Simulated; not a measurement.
Q: Species: Np29+. Configuration: [Kr] 4d10 4f14 5s2 5p2. Calculated with a radial shooting solver on a logarithmic mesh with Libxc functionals: scalar-relativistic Kohn-Sham, BLYP, spin-polarised, spherical densities, finite nucleus; open shells are filled with parallel spins first (spin-orbit coupling, left out, can overturn this in heavy ions); Fermi nuclear charge, rms radius 5.7436 fm. Some entries of the table are withheld. Estimate them.

| orbital | occ. | eigenvalue (Ry) | <r> (bohr) | <r^2> (bohr^2) |
|---|---|---|---|---|
| 1s up | 1 | -8809.466 | 0.01344 | 0.0002540 |
| 1s down | 1 | -8809.414 | 0.01344 | 0.0002540 |
| 2s up | 1 | -1702.777 | 0.05639 | 0.003787 |
| 2s down | 1 | -1702.750 | 0.05639 | 0.003787 |
| 2p up | 3 | -1420.783 | 0.05267 | 0.003402 |
| 2p down | 3 | -1420.742 | 0.05267 | 0.003402 |
| 3s up | 1 | -474.7604 | 0.1453 | 0.02420 |
| 3s down | 1 | -474.7280 | 0.1453 | 0.02420 |
| 3p up | 3 | -396.5764 | 0.1497 | 0.02602 |
| 3p down | 3 | -396.5407 | 0.1497 | 0.02602 |
| 3d up | 5 | -329.8301 | 0.1362 | 0.02166 |
| 3d down | 5 | -329.7953 | 0.1362 | 0.02166 |
| 4s up | 1 | -163.4080 | 0.3126 | 0.1102 |
| 4s down | 1 | -163.3483 | 0.3126 | 0.1101 |
| 4p up | 3 | -137.6212 | 0.3360 | 0.1280 |
| 4p down | 3 | -137.5557 | 0.3358 | 0.1278 |
| 4d up | 5 | -112.0973 | (1) | 0.1375 |
| 4d down | 5 | -112.0223 | (2) | 0.1372 |
| 4f up | 7 | -85.33553 | 0.3361 | 0.1308 |
| 4f down | 7 | -85.25624 | 0.3355 | 0.1303 |
| 5s up | 1 | -75.82878 | 0.6066 | (3) |
| 5s down | 1 | -75.45526 | 0.6058 | (4) |
| 5p up | 2 | -66.53725 | 0.6578 | (5) |
| 5p down | 0 | -66.13811 | 0.6578 | (6) |

A: 
(1) 4d up <r> (bohr): 0.3461
(2) 4d down <r> (bohr): 0.3458
(3) 5s up <r^2> (bohr^2): 0.4095
(4) 5s down <r^2> (bohr^2): 0.4086
(5) 5p up <r^2> (bohr^2): 0.4828
(6) 5p down <r^2> (bohr^2): 0.4831

The run behind this took 0.27 s of wall time on one thread (processor not recorded).
